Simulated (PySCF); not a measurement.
**Working out the ionisation energy of At⁺**

At⁺ [Xe] 4f14 5d10 6s2 6p4 (3P) → At²⁺ [Xe] 4f14 5d10 6s2 6p3 (4S). Calculation: PySCF 2.14, in def2-TZVPPD with the def2 core potential (60 electrons) (7s6p4d2f, 59 functions); scalar relativity through the core potential. Frozen: 5s2 5p6 5d10. Energies in hartree (1 hartree = 27.21139 eV):

| part | At⁺ (lower) | At²⁺ (upper) |
| --- | --- | --- |
| UHF | -261.030575 | -260.418932 |
| CCSD correlation | -0.090267 | -0.063335 |
| (T) | -0.002166 | -0.001354 |

Problem. What does Hartree-Fock give?

Solution. (-260.418932) − (-261.030575) = 0.611643 hartree = 16.644 eV.

Problem. What do CCSD and CCSD(T) give?

Solution. The CCSD correlation energies differ by 0.026932 hartree = 0.733 eV and the triples by 0.000812 hartree = 0.022 eV, so CCSD gives 17.377 eV and CCSD(T) 17.399 eV.

Reference: 17.88 ± 0.02 eV (semi-empirical (NIST evaluation); NIST Atomic Spectra Database, ionization energies), between the lowest levels; spin-orbit coupling is absent from the calculation.

What remains against the reference includes basis incompleteness, the frozen core and higher excitations.
